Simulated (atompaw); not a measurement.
## What the settings do to the PAW (atompaw) potential of Te (Z = 52)

Base potential:

```json
{
 "Element": "tellurium",
 "Generator": "atompaw 4.2.0.5",
 "Type": "PAW",
 "Functional": "PBEsol",
 "Relativity": "scalar-relativistic",
 "Frozen core": "[Ar] 3d10",
 "Valence charge": "24",
 "Reference configuration": "4s2 4p6 4d10 5s1 5p5",
 "Partial waves": "4s (bound): rc 0.90 bohr; 5s (bound): rc 1.05 bohr; 4p (bound): rc 1.00 bohr; 5p (bound): rc 1.65 bohr; 4d (bound): rc 0.85 bohr; 4d channel at -0.5 Ry: rc 1.65 bohr",
 "Local potential": "bessel scheme, radius 1.10 bohr",
 "Core correction": "smooth core density matched at 1.00 bohr",
 "Augmentation charge": "besselshape compensation charge, radius 1.50 bohr; PAW radius 1.65 bohr; waves and projectors: custom polynom vanderbiltortho"
}
```

Cutoffs, loose and tight: the cutoffs (Ry, on a coarse ladder) from which the occupation-weighted sum of valence levels, in a spherical-Bessel basis at the reference potential, stays within 10 and 1 mRy of its value at 400 Ry. They see the waves, projectors and local potential, not the compensation charge or the core. A dash means not determined.

```tsv
change	outcome	cutoff, loose	cutoff, tight	bound ghosts
base	generated	140 Ry	200 Ry	none
wave 5s (bound): rc 1.05 bohr becomes 5s (bound): rc 1.42 bohr	failed: atompaw: The overlap operator has at least one negative eigenvalue!	–	–	–
wave 4d channel at -0.5 Ry: rc 1.65 bohr becomes 4d channel at -2.15 Ry: rc 1.65 bohr	generated	140 Ry	200 Ry	none
augmentation besselshape compensation charge, radius 1.50 bohr; PAW radius 1.65 bohr; waves and projectors: custom polynom2 7 10 vanderbiltortho	failed: atompaw: The overlap operator has at least one negative eigenvalue!	–	–	–
local potential bessel scheme, radius 0.76 bohr	failed: atompaw: The overlap operator has at least one negative eigenvalue!	–	–	–
functional LDA (PW92)	generated	140 Ry	200 Ry	none
all radii scaled by about 0.76 (s 0.68, p 0.76, d 0.64 bohr); local potential bessel scheme, radius 0.84 bohr; augmentation besselshape compensation charge, radius 1.14 bohr; PAW radius 1.26 bohr; waves and projectors: custom polynom vanderbiltortho; core correction smooth core density matched at 0.76 bohr	failed: atompaw: The overlap operator has at least one negative eigenvalue!	–	–	–
augmentation sinc compensation charge, radius 1.50 bohr; PAW radius 1.65 bohr; waves and projectors: custom polynom vanderbiltortho	generated	140 Ry	200 Ry	none
augmentation besselshape compensation charge, radius 1.40 bohr; PAW radius 1.65 bohr; waves and projectors: custom polynom vanderbiltortho	generated	140 Ry	200 Ry	none
```

(1) What comes out with this change to the base: wave 4d (bound): rc 0.85 bohr becomes 4d (bound): rc 1.34 bohr?

Results:

(1) outcome: generated; cutoff, loose: 100 Ry; cutoff, tight: 160 Ry; bound ghosts: none.

Cost: 10 timed runs behind this (4 unconverged or failed) lasted 3.7 to 4.5 s of wall time each (median 4.1 s), on one thread (processor not recorded). Launch command: `atompaw < Te.input > Te.log`.
